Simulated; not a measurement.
input.yaml

```yaml
crystal:
  periodic: [false, false, false]
  atoms:
    - { symbol: Al, position_ang: [-0.9026, 0.4974, -0.5775] }
    - { symbol: "N", position_ang: [0.4518, -0.9452, 0.4702] }
    - { symbol: Cl, position_ang: [-0.8263, 0.1396, -2.5598] }
    - { symbol: Cl, position_ang: [-2.358, 1.033, 0.7113] }
    - { symbol: H, position_ang: [1.1087, 0.2169, 0.4939] }
    - { symbol: Cl, position_ang: [1.1906, 1.9135, 0.0465] }
    - { symbol: H, position_ang: [0.3038, -1.2371, 1.4258] }
    - { symbol: H, position_ang: [1.0321, -1.6179, -0.0103] }
magnetization:
  spin_polarized: true
basis:
  gaussian: { orbitals: "6-31G" }
hamiltonian:
  xc: pbe
md:
  timestep: 0.5
  n_steps: 150
  ensemble: nve
  temperature: 100.0
  initial_velocities: maxwell_boltzmann
  seed: 641672
```

Run as:

```bash
$ dft run input.yaml --threads 1 --pin off --max-ram 2048MiB --backend cpu --events-out ev --progress --plain --runs-dir out
```

Hardware: 1 thread of Arm Neoverse V1, with other jobs on the host.

**Question.** Roughly how long does this run take, and how much memory?

**Answer.** 14 min, with a peak of 0.14 GiB, for 151 ionic steps.
